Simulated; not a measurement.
One change: `C[S][Cd][N](C)C` becomes `C[N](C)[Cd][OH]`.

PBE0-D4/def2-TZVP geometries, multiplicity 1. Each molecule was computed in one conformer, which needn't be the lowest.

Elements past krypton have def2 core potentials.

```json
{"property": "HOMO–LUMO gap (PBE/def2-TZVPP) / eV", "`C[S][Cd][N](C)C`": "2.80"}
{"property": "LUMO energy (PBE/def2-TZVPP) / eV", "`C[S][Cd][N](C)C`": "-1.70"}
{"property": "LUMO energy (PBE0/def2-TZVPP) / eV", "`C[S][Cd][N](C)C`": "-0.91"}
{"property": "HOMO–LUMO gap (B3LYP/def2-TZVPP) / eV", "`C[S][Cd][N](C)C`": "4.33"}
{"property": "LUMO energy (B3LYP/def2-TZVPP) / eV", "`C[S][Cd][N](C)C`": "-1.18"}
{"property": "ideal-gas entropy at 298 K and 1 bar (rigid rotor, harmonic PBE0-D4/def2-TZVP) / J/(mol·K)", "`C[S][Cd][N](C)C`": "431"}
```

What does the change do to each property? (Best estimate.)

The calculation gave: 
```csv
property,`C[N](C)[Cd][OH]`,shift
HOMO–LUMO gap (PBE/def2-TZVPP) / eV,2.77,-0.03
LUMO energy (PBE/def2-TZVPP) / eV,-1.85,-0.15
LUMO energy (PBE0/def2-TZVPP) / eV,-1.00,-0.09
HOMO–LUMO gap (B3LYP/def2-TZVPP) / eV,4.33,0.00
LUMO energy (B3LYP/def2-TZVPP) / eV,-1.32,-0.14
"ideal-gas entropy at 298 K and 1 bar (rigid rotor, harmonic PBE0-D4/def2-TZVP) / J/(mol·K)",372,-59
```

With PBE0 the HOMO falls by 0.14 eV and the LUMO falls by 0.09 eV, so the gap widens by about 0.05 eV. PBE moves the HOMO by -0.10 eV and ωB97M-V by -0.13 eV. The zero-point energy changes by -68.2 kJ/mol with -9 modes. Modes under 60 cm⁻¹, often nearly free rotors, make the harmonic entropy too high.

B3LYP here is the variant with VWN-RPA as its local correlation; programs differ in this.

Positive LUMOs are unbound, so they and the gaps depend on the basis.

Wall-clock times of runs on species here (12 to 15 atoms): PBE0-D4/def2-TZVPP single point (2 runs), 3.1 to 3.5 s each on 2 to 4 threads, plus one NVIDIA H100 GPU for one of the runs; PBE0-D4/def2-TZVP vibrational analysis (2 runs), 2.3 to 2.7 min each on 2 to 4 threads, plus one NVIDIA H100 GPU for one of the runs. The processor was Arm Neoverse V2 (where recorded). Some hosts and some GPUs were shared, so the times are rough. The program was a development build.
